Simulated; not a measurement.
Fm4+, 96 electrons, occupied as [Rn] 5f10.

All-electron calculation, Dirac Kohn-Sham, PBE, spin-unpolarised, spherical densities, point nucleus; open shells are shared between the two j in proportion to 2j + 1. Program: a radial shooting solver on a logarithmic mesh with Libxc functionals.

Energy parts (hartree):
| part | energy |
|---|---|
| total | -34919.9239 |
| kinetic | 45296.1900 |
| electron-nucleus | -92346.0701 |
| Hartree | 12689.8573 |
| exchange-correlation | -559.9012 |

Orbitals (lengths in bohr, moments of r in powers of bohr; r(max) is where P^2 peaks):
[
 {"orbital": "1s1/2", "occ.": "2", "eigenvalue (hartree)": "-5241.029", "<r^2>": "0.0002039", "r(max)": "0.006885"},
 {"orbital": "2s1/2", "occ.": "2", "eigenvalue (hartree)": "-1012.598", "<r^2>": "0.002964", "r(max)": "0.04243"},
 {"orbital": "2p1/2", "occ.": "2", "eigenvalue (hartree)": "-978.3454", "<r^2>": "0.002003", "r(max)": "0.02950"},
 {"orbital": "2p3/2", "occ.": "4", "eigenvalue (hartree)": "-763.1316", "<r^2>": "0.003160", "r(max)": "0.03955"},
 {"orbital": "3s1/2", "occ.": "2", "eigenvalue (hartree)": "-263.4676", "<r^2>": "0.01928", "r(max)": "0.1205"},
 {"orbital": "3p1/2", "occ.": "2", "eigenvalue (hartree)": "-248.0282", "<r^2>": "0.01718", "r(max)": "0.1110"},
 {"orbital": "3p3/2", "occ.": "4", "eigenvalue (hartree)": "-197.3517", "<r^2>": "0.02321", "r(max)": "0.1307"},
 {"orbital": "3d3/2", "occ.": "4", "eigenvalue (hartree)": "-173.9991", "<r^2>": "0.01723", "r(max)": "0.09984"},
 {"orbital": "3d5/2", "occ.": "6", "eigenvalue (hartree)": "-164.2841", "<r^2>": "0.01880", "r(max)": "0.1049"},
 {"orbital": "4s1/2", "occ.": "2", "eigenvalue (hartree)": "-71.53828", "<r^2>": "0.08791", "r(max)": "0.2672"},
 {"orbital": "4p1/2", "occ.": "2", "eigenvalue (hartree)": "-64.44030", "<r^2>": "0.08685", "r(max)": "0.2626"},
 {"orbital": "4p3/2", "occ.": "4", "eigenvalue (hartree)": "-50.68162", "<r^2>": "0.1126", "r(max)": "0.2999"},
 {"orbital": "4d3/2", "occ.": "4", "eigenvalue (hartree)": "-39.74203", "<r^2>": "0.1096", "r(max)": "0.2864"},
 {"orbital": "4d5/2", "occ.": "6", "eigenvalue (hartree)": "-37.30486", "<r^2>": "0.1173", "r(max)": "0.2967"},
 {"orbital": "4f5/2", "occ.": "6", "eigenvalue (hartree)": "-22.89139", "<r^2>": "0.1061", "r(max)": "0.2476"},
 {"orbital": "4f7/2", "occ.": "8", "eigenvalue (hartree)": "-22.21439", "<r^2>": "0.1097", "r(max)": "0.2520"},
 {"orbital": "5s1/2", "occ.": "2", "eigenvalue (hartree)": "-17.78472", "<r^2>": "0.3589", "r(max)": "0.5435"},
 {"orbital": "5p1/2", "occ.": "2", "eigenvalue (hartree)": "-14.86803", "<r^2>": "0.3828", "r(max)": "0.5549"},
 {"orbital": "5p3/2", "occ.": "4", "eigenvalue (hartree)": "-11.29801", "<r^2>": "0.4960", "r(max)": "0.6289"},
 {"orbital": "5d3/2", "occ.": "4", "eigenvalue (hartree)": "-7.08895", "<r^2>": "0.5969", "r(max)": "0.6651"},
 {"orbital": "5d5/2", "occ.": "6", "eigenvalue (hartree)": "-6.55891", "<r^2>": "0.6424", "r(max)": "0.6880"},
 {"orbital": "6s1/2", "occ.": "2", "eigenvalue (hartree)": "-3.85284", "<r^2>": "1.670", "r(max)": "1.130"},
 {"orbital": "6p1/2", "occ.": "2", "eigenvalue (hartree)": "-2.95318", "<r^2>": "2.022", "r(max)": "1.217"},
 {"orbital": "6p3/2", "occ.": "4", "eigenvalue (hartree)": "-2.33581", "<r^2>": "2.752", "r(max)": "1.413"},
 {"orbital": "5f5/2", "occ.": "4.28571", "eigenvalue (hartree)": "-1.92367", "<r^2>": "1.223", "r(max)": "0.8070"},
 {"orbital": "5f7/2", "occ.": "5.71429", "eigenvalue (hartree)": "-1.84271", "<r^2>": "1.288", "r(max)": "0.8230"}
]

The highest occupied level is 5f7/2 at -50.143 eV. Summed over all electrons, <r^2> = 44.53 bohr^2, which gives a Langevin (diamagnetic) susceptibility term of -35.3 x 10^-6 cm^3/mol.

Cost: the run behind this took 0.28 s of wall time on one thread (processor not recorded).
